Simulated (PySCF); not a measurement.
An unknown shows these calculated signals:

$^{1}$H NMR (400 MHz, computed): δ 8.35 (d, 1H), 6.33 (m, 1H), 6.12 (d, 1H), 4.15 (t, 3H), 2.77 (t, 2H), 0.77 (m, 2H).

$^{13}$C{$^{1}$H} NMR (computed): δ 211.8 (C), 153.0 (CH), 128.3 (CH), 78.5 (CH), 45.0 (CH2), 4.3 (CH2).

Method: PBE0/pcSseg-1 with gauge-including orbitals, geometry: GFN2-xTB, in PySCF (one computed conformer, one averaged value for each set of equivalent atoms, gas phase, relativity neglected).

Chemical shifts δ = σref − σ; TMS for $^{1}$H (31.72 ppm), $^{13}$C (186.93 ppm), all at this level.

Which of these does the molecule contain: a ketone, a non-aromatic C=C double bond, a Si–H bond, an N-methyl group, an S-methyl group, a nitrile?

Results:


- A ketone: yes (δC 211.8).
- A non-aromatic C=C double bond: yes.
- A Si–H bond: yes (δH 4.15 (t)).
- An N-methyl group: no.
- An S-methyl group: no.
- A nitrile: no.

The data belong to `InChI=1S/C6H10Cl2OSi/c7-6(8)2-1-5(9)3-4-10/h1-2,6H,3-4H2,10H3/b2-1-`; they needn't prove each group on their own.

Carbon signals by region: 1 in the far downfield region (above 160 ppm), 2 in the sp2 and nitrile region (100–160 ppm), 1 at 50–100 ppm, 2 below 50 ppm. Above 160 ppm: 211.8, ketone carbonyl carbon.

Carbons that carry Cl, above all several Cl atoms, come out too deshielded, partly because spin–orbit coupling is missing. Shifts are as computed. Against solution values, carbons near 30 ppm lie about +3 ppm off and those near 130 ppm about +5 ppm; carbons on Cl a further +6 ppm. Of 1309 compounds with measured shifts, 239 miss one by over three times the rms of a fit or turn the order of signals round; such compounds aren't used in these exercises. No couplings were computed; multiplicities are counted from neighbouring protons, with m where these are inequivalent, close in shift, in a saturated or five-membered ring or joined by F or P, and br s for small geminal =CH2 splittings.

Cost: the PBE0/pcSseg-1 NMR shielding run behind this (20 atoms in its input) needed 1.9 min (wall time) on one thread of Arm Neoverse N1, with a peak memory of 1.1 GiB. The host was shared, so the time is rough.
